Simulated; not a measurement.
Reactions of CH₆N₂OSi, SMILES `N=C(N)O[SiH3]`.

Gas-phase electronic energies from the program, PBE0-D4/def2-TZVP geometries. CCSD(T)/CBS is the MP2 limit (def2-TZVPP, def2-QZVPP) plus CCSD(T) − MP2 in def2-TZVPP, frozen cores. This one scheme is used for every species. DFT in def2-TZVPP. For Br outer-core shells are correlated without core-valence functions, which leaves a few kJ/mol of doubt a bond. Scalar relativity is left out up to krypton. Each species was taken in one conformer, which may not be the lowest.

| reaction | HF/CBS(def2) (kJ/mol) | PBE-D4 (kJ/mol) | B2PLYP (kJ/mol) | r2SCAN-D4 (kJ/mol) |
| --- | --- | --- | --- | --- |
| `N=C(N)O[SiH3]` + H₂O → `N=C(N)O` + silanol | -12 | -5 | -8 | -6 |
| `N=C(N)O[SiH3]` + `OBN[SiH3]` → `OBN([SiH3])[SiH3]` + `N=C(N)O` | 44 | 29 | 37 | 33 |
| `N=C(N)O[SiH3]` + `OC(O)=S` → `OC(=S)O[SiH3]` + `N=C(N)O` | -12 | -15 | -13 | -14 |
| `N=C(N)O[SiH3]` → `NC(=O)N[SiH3]` | -46 | -49 | -45 | -47 |
| `N=C(N)O[SiH3]` → `N=C(N)O` + `[SiH2]` | 310 | 308 | 313 | 334 |
| `N=C(N)O[SiH3]` + HBr → `N=C(N)Br` + silanol | 46 | 22 | 25 | 29 |
| `N=C(N)O[SiH3]` + `OC(O)(O)O` → `OC(O)(O)O[SiH3]` + `N=C(N)O` | -1 | 1 | 0 | 0 |
| `N=C(N)O[SiH3]` + SiH₄ → `N=C([SiH3])O[SiH3]` + NH₃ | 13 | -5 | -4 | 1 |
| `N=C(N)O[SiH3]` → `C=N[SiH](N)O` | -144 | -119 | -142 | -128 |
| `N=C(N)O[SiH3]` → `NC1(N)O[SiH2]1` | 188 | 125 | 146 | 139 |

**Question.** Give the CCSD(T)/CBS values in the same order. (Best estimate.)

**Answer.** The calculation gave: -1, 32, -15, -43, 317, 27, 0, -13, -153, 134 kJ/mol.

Largest T1 diagnostic: 0.016, for `OC(O)=S`.

Wall times of runs on species here (2 to 13 atoms): PBE-D4/def2-TZVPP single point (19 runs), 0.25 to 3.6 s each; r2SCAN-D4/def2-TZVPP single point (19 runs), 0.45 to 7 s each; MP2/def2-QZVPP single point (14 runs), 4.3 to 38 s each; CCSD(T)/def2-TZVPP single point (19 runs), 0.3 s to 5.5 min each. They ran on 2 to 4 threads of various AMD EPYC, Arm Neoverse and Intel Xeon processors (where recorded). Some hosts were shared, so the times are rough. The program was a development build.
